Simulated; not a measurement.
Reactions of `C[S][GeH]([NH2])[F]`.

Calculated with an electronic-structure code (gas phase, PBE0-D4/def2-TZVP geometries, no zero-point term in ΔE). CBS: MP2 limit from def2 TZ/QZ plus the TZ coupled-cluster correction, frozen cores. This one scheme is used for every species, atoms too. Open shells (•) are unrestricted, without spin–orbit coupling. Spin–orbit coupling would lower the free atoms: a little for C, F, S; clearly for Ge. For Ge outer-core shells are correlated without core-valence functions, so the limit isn't a true one: a few kJ/mol of doubt a bond, and 10 to 20 or more in all where bonds break to atoms. Scalar relativity is left out up to krypton. One conformer a species, not always the lowest.

Task: Order these by ΔE at CCSD(T)/CBS, lowest first. (Estimate.)
A. `C[S][GeH]([NH2])[F]` → `[CH3][Ge]([NH2])([F])[SH]`
B. `C[S][GeH]([NH2])[F]` + H–F → `C[S][GeH]([F])[F]` + NH₃
C. `C[S][GeH]([NH2])[F]` → `[NH2][Ge][F]` + CH₃SH
D. `C[S][GeH]([NH2])[F]` + CH₃OH → `C[O][GeH]([F])[S]C` + NH₃
E. `C[S][GeH]([NH2])[F]` + H₂O → `[NH2][GeH]([OH])[F]` + CH₃SH
F. `C[S][GeH]([NH2])[F]` → C• + F• + Ge• + 6 H• + N• + S•
G. `C[S][GeH]([NH2])[F]` + SiH₄ → `[NH2][GeH]([F])[SiH3]` + CH₃SH
H. `C[S][GeH]([NH2])[F]` + CH₄ → `[CH3][GeH]([NH2])[F]` + CH₃SH

Result: A (-13.5 kcal/mol), B (-10.1 kcal/mol), D (-6.3 kcal/mol), E (+1.8 kcal/mol), G (+9.6 kcal/mol), H (+13.2 kcal/mol), C (+20.4 kcal/mol), F (+900.9 kcal/mol).

Largest T1 diagnostic: 0.014, for `[NH2][Ge][F]`.

Wall times of runs on species here (2 to 13 atoms): PBE0-D4/def2-TZVP vibrational analysis (11 runs), 0.8 s to 2.5 min each on 2 to 4 threads; PBE0-D4/def2-TZVP relaxation (15 runs), 0.76 to 42 s each on 2 to 4 threads, plus one NVIDIA H100 GPU for 3 of the runs. They ran on various AMD EPYC, Arm Neoverse and Intel Xeon processors (where recorded). Some hosts and some GPUs were shared with other jobs. The program was a development build.
